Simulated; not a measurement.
Values are calculated unless marked as measured or tabulated.
Polarisability of the dubnium ion Db3+, [Rn] 5f14 6d2, at imaginary frequency. Code: a radial shooting solver on a logarithmic mesh with Libxc functionals. Model: scalar-relativistic Kohn-Sham, LDA (Slater exchange, Perdew-Wang correlation), spin-polarised, spherical densities, finite nucleus; open shells are filled with parallel spins first (spin-orbit coupling, left out, can overturn this in heavy ions); Fermi nuclear charge, rms radius 5.96 fm (estimated from 0.836 A^(1/3) + 0.57 fm). Response by self-consistent Sternheimer equations with the Hartree and adiabatic LDA kernel, the relativistic mass of each level held fixed and spin-orbit coupling left out.

w (hartree)  alpha1(iw) (bohr^3)
0.00266                    10.30
0.0143                     10.29
0.0360                     10.25
0.0697                     10.10
0.118                      9.758
0.186                      9.138
0.280                      8.226
0.413                      7.112
0.605                      5.903
0.892                      4.656
1.35                       3.411
2.12                       2.235
3.59                       1.238
6.94                      0.5139
17.5                      0.1199

Static values: alpha1 = 10.30 bohr^3 (1.527 angstrom^3; uncoupled 16.28). C6 = 66.38, triple-dipole C9 = 431.0 atomic units. One-pole (London) frequency 4 C6 / (3 alpha1^2) = 0.834 hartree, against 1.040 for minus the highest occupied eigenvalue.

The run behind this took 2 s (wall time) on one thread (processor not recorded).
